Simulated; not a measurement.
Starting geometry of a relaxation: [W(O)F3]+ (intended: SMILES [O]=[W+]([F])([F])[F]), bond W1-O2 stretched by 1.4 A.

```xyz
5

W     -0.1192    -0.0629     0.1349
O      1.7765     0.9379    -2.0652
F      0.7080    -0.9906     1.4182
F     -1.4016    -1.1471    -0.4710
F     -0.9637     1.2628     0.9829
```
Charge +1, spin multiplicity 1.

Calculation: B3LYP (VWN5)/def2-TZVP with def2 ECPs, restricted.

After 10 energy evaluations the energy has fallen by 230.2 kcal/mol and the intended bonds are there. Against the start: Newly counted as bonds: W1–O2 (3.07 → 1.66 Å). The end point (C3v): minimum.

Final geometry:
Bond lengths (Å): W1–O2 1.663, W1–F3 1.802, W1–F4 1.802, W1–F5 1.802; angles (°): O2–W1–F3 106.4, O2–W1–F4 106.4, O2–W1–F5 106.4, F3–W1–F4 112.4, F3–W1–F5 112.4, F4–W1–F5 112.4.

Spin–orbit coupling is left out, which matters for heavy atoms. Bonds are judged by distance (1.2 times the sum of covalent radii, 1.32 for bridging hydrogen, 1.5 where pieces are held stiffly; atoms across a flat four-ring of two O, N, S or halogen bridges, and doubly bridged s-block atoms, are not joined).
